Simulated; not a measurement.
Consider the substitution at a C–C bond: `FC/C=C/Br` + `BNC` → `BN(C)CF` + `C=CBr`.

Gas-phase electronic energies from the program, PBE0-D4/def2-TZVP geometries. CBS: MP2 limit from def2 TZ/QZ plus the TZ coupled-cluster correction, frozen cores. Functionals use def2-TZVPP. For Br outer-core shells are correlated without core-valence functions, which leaves a few kJ/mol of doubt a bond. Scalar relativity is left out up to krypton. Each species was taken in one conformer, which may not be the lowest.

| level | ΔE (kJ/mol) |
| --- | --- |
| ωB97X-V | 3.6 |
| HF/def2-QZVPP | 5.8 |

(1) What does CCSD(T)/CBS give? (Best estimate.)

Largest T1 diagnostic among the species: 0.012.

## Answers

(1) Computed: +4.5 kJ/mol. The listed levels differ from it by -0.9, 1.3 kJ/mol.

CCSD(T)/CBS has its own doubt, a few kJ/mol and more with outer-core shells, so smaller differences from it don't rank the levels.

Wall-clock times of runs on species here: CCSD(T)/def2-TZVPP single point (4 runs), 10 s to 2.5 min each. They ran on 4 threads of AMD EPYC 7B13 or Arm Neoverse V2. Shared hosts; development build.
